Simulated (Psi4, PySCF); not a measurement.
Here is a job for Psi4.
```
memory 2 GB

molecule {
0 1
  In    1.74099169   -0.01457952   -0.01075357
  In   -1.74099169    0.01457952    0.01075357
  F     0.01100929    1.31810804   -0.00467725
  F     2.57153792    0.70450355    1.59715992
  F     2.53945477   -0.74730434   -1.62872896
  F    -0.01100929   -1.31810804    0.00467725
  F    -2.55148641   -0.69320596    1.63384055
  F    -2.55950628    0.73600675   -1.60227151
}

set basis def2-svp
set scf_type pk
set puream true
set d_convergence 1e-8
set dft_radial_points 99
set dft_spherical_points 590

energy('b3lyp5')
print_variables()
```

### Question
Convert this to an input for PySCF.

### Answer
One answer among several that fit: 
```python
from pyscf import gto, scf, dft

mol = gto.Mole()
mol.atom = '''
    In    1.74099169   -0.01457952   -0.01075357
    In   -1.74099169    0.01457952    0.01075357
    F     0.01100929    1.31810804   -0.00467725
    F     2.57153792    0.70450355    1.59715992
    F     2.53945477   -0.74730434   -1.62872896
    F    -0.01100929   -1.31810804    0.00467725
    F    -2.55148641   -0.69320596    1.63384055
    F    -2.55950628    0.73600675   -1.60227151
'''
mol.basis = 'def2-svp'
mol.ecp = {'In': 'def2-svp'}
mol.verbose = 4
mol.build()

mf = dft.RKS(mol)
mf.xc = 'b3lyp5'
mf.grids.atom_grid = (99, 590)
mf.grids.prune = None
mf.kernel()
```

Both were run: Psi4 gave -978.792120 Eh and PySCF -978.792120 Eh, 0.000 mEh apart.
